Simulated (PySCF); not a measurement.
## How the electrostatic solvation energy scales with the dielectric constant

System: H4FGaS, singlet, at a GFN2-xTB geometry (such geometries of metal compounds can be far from the true shape). Level: B3LYP/6-31G* run with PySCF. Sums are taken with unrounded values, so a last digit can differ.

IEF-PCM at a fixed geometry gives E(solvent) - E(gas) = -8.00 kcal/mol in water (ε = 78.3553). Other solvents: dichloromethane (ε = 8.93), toluene (ε = 2.3741).

Problem. Estimate the other solvents by scaling with f(ε) = (ε - 1)/(2ε + 1) (Onsager, for a dipole).

Solution. f = 0.4905 for water; each estimate is -8.00 × f(ε)/0.4905.
| solvent | f(ε) | estimate (kcal/mol) | IEF-PCM run (kcal/mol) |
|---|---|---|---|
| dichloromethane | 0.4205 | -6.86 | -6.88 |
| toluene | 0.2390 | -3.90 | -3.96 |
The scaling leaves out higher multipoles, the cavity's shape and the solute's polarisation. Cavity and dispersion terms are in neither column.
